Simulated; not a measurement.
Reactions of C2H2BF2N, SMILES `FBC1(F)C=N1`.

Calculated with an electronic-structure code (gas phase, PBE0-D4/def2-TZVP geometries, no zero-point term in ΔE). CCSD(T)/CBS is the MP2 limit (def2-TZVPP, def2-QZVPP) plus CCSD(T) − MP2 in def2-TZVPP, frozen cores. This one scheme is used for every species. DFT in def2-TZVPP. For Se outer-core shells are correlated without core-valence functions, which leaves a few kJ/mol of doubt a bond. Scalar relativity is left out up to krypton. One conformer a species, not always the lowest.

```tsv
reaction	r2SCAN-D4 (kcal/mol)	PBE-D4 (kcal/mol)	MP2/CBS(def2) (kcal/mol)
`FBC1(F)C=N1` + `C=C(N)S` → `C=C(N)BF` + `FC1(S)C=N1`	-1.4	-1.7	-1.4
`FBC1(F)C=N1` + CH₃OH → `COBF` + `FC1C=N1`	-33.3	-31.8	-33.4
`FBC1(F)C=N1` + `CC(N)S` → `CC(N)BF` + `FC1(S)C=N1`	4.6	4.4	5.0
`FBC1(F)C=N1` + `C[Si](C)(C)O` → `C[Si](C)(C)OBF` + `FC1C=N1`	-33.9	-32.2	-34.3
`FBC1(F)C=N1` + `CC(O)[SiH3]` → `OC([SiH3])BF` + `CC1(F)C=N1`	-3.7	-3.7	-2.9
`FBC1(F)C=N1` + H₂S → `FC1(S)C=N1` + `BF`	16.8	15.9	14.9
`FBC1(F)C=N1` + `CNC` → `CN(C)BF` + `FC1C=N1`	-31.6	-31.0	-32.6
`FBC1(F)C=N1` + `[SiH3]S` → `FB[SiH3]` + `FC1(S)C=N1`	35.6	32.9	37.2
`FBC1(F)C=N1` + `C[SiH](N)[SeH]` → `C[SiH](N)BF` + `FC1([SeH])C=N1`	42.8	39.8	44.2
`FBC1(F)C=N1` + `NCS` → `NCBF` + `FC1(S)C=N1`	1.9	1.9	2.1
```

(1) Give the CCSD(T)/CBS values in the same order. (Best estimate.)

Largest T1 diagnostic: 0.014, for `FB[SiH3]`.

Results:

(1) The calculation gave: -1.8, -33.3, 4.8, -34.4, -2.9, 15.8, -32.2, 35.4, 42.3, 2.3 kcal/mol.

Wall-clock times of runs on species here (3 to 17 atoms): PBE-D4/def2-TZVPP single point (25 runs), 0.2 to 8 s each on 2 to 4 threads, plus one NVIDIA H100 GPU for one of the runs; PBE0-D4/def2-TZVP vibrational analysis (20 runs), 2.1 s to 3.2 min each on 2 to 4 threads, plus one NVIDIA H100 GPU for one of the runs. They ran on various Arm Neoverse and Intel Xeon processors (where recorded). Some hosts and some GPUs were shared, so the times are rough. The program was a development build.
